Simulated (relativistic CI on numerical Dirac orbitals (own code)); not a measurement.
Rg84+: q coefficients and field-shift factors

Calculated at this level of theory: Dirac-Coulomb-Breit CI, orbitals from a KLI potential per configuration, derivatives by finite differences, unscaled Slater integrals, QED left out (own radial code, finite nucleus).

CI space (outside the closed core [Ne]): 3s²3p⁶3d⁹, 3s²3p⁵3d¹⁰, 3s3p⁶3d¹⁰, 3s²3p⁶3d⁸4s, 3s²3p⁶3d⁸4p, 3s²3p⁶3d⁸4d, 3s²3p⁴3d¹⁰4s, 3s²3p⁵3d⁹4s. Levels of other configurations are missing.

With x = (α/α₀)² − 1 an excitation energy changes as ω = ω₀ + qx; K = 2q/ω₀ is the relative enhancement. Terms are leading LS components, so labels can repeat. The field-shift factor is F = δν/δ⟨r²⟩ for the transition from the lowest level.

Lowest level 3s²3p⁶3d⁹ ²D5/2.

```tsv
Level	ω₀ (cm⁻¹)	q (cm⁻¹)	K	F (GHz/fm²)
3s²3p⁶3d⁹ ²D3/2	3680848	3.849e+06	2.09	984
3s²3p⁵3d¹⁰ ²P°3/2	9134245	4.441e+06	0.972	1890
3s²3p⁵3d¹⁰ ²P°1/2	30162941	4.154e+07	2.75	-62700
3s²3p⁶3d⁸4s ⁴F9/2	31836170	-1.628e+07	-1.02	113000
3s²3p⁶3d⁸4s ²F7/2	31886371	-1.625e+07	-1.02	113000
3s²3p⁶3d⁸4s ²D5/2	31980727	-1.625e+07	-1.02	113000
3s²3p⁶3d⁸4s ²D3/2	32007833	-1.623e+07	-1.01	113000
3s²3p⁶3d⁸4s ²S1/2	32290394	-1.617e+07	-1	113000
3s²3p⁶3d⁸4p ⁴D°7/2	33484465	-1.594e+07	-0.952	27600
3s²3p⁶3d⁸4p ²G°9/2	33502133	-1.594e+07	-0.952	27500
3s²3p⁶3d⁸4p ²P°3/2	33625809	-1.592e+07	-0.947	27600
3s²3p⁶3d⁸4p ²F°5/2	33635554	-1.592e+07	-0.947	27600
3s²3p⁶3d⁸4p ²P°1/2	33942417	-1.588e+07	-0.936	27600
```

At this charge energies of transitions that change n are usually good to better than 1 %, and those within a shell (Δn = 0) to a few per cent.
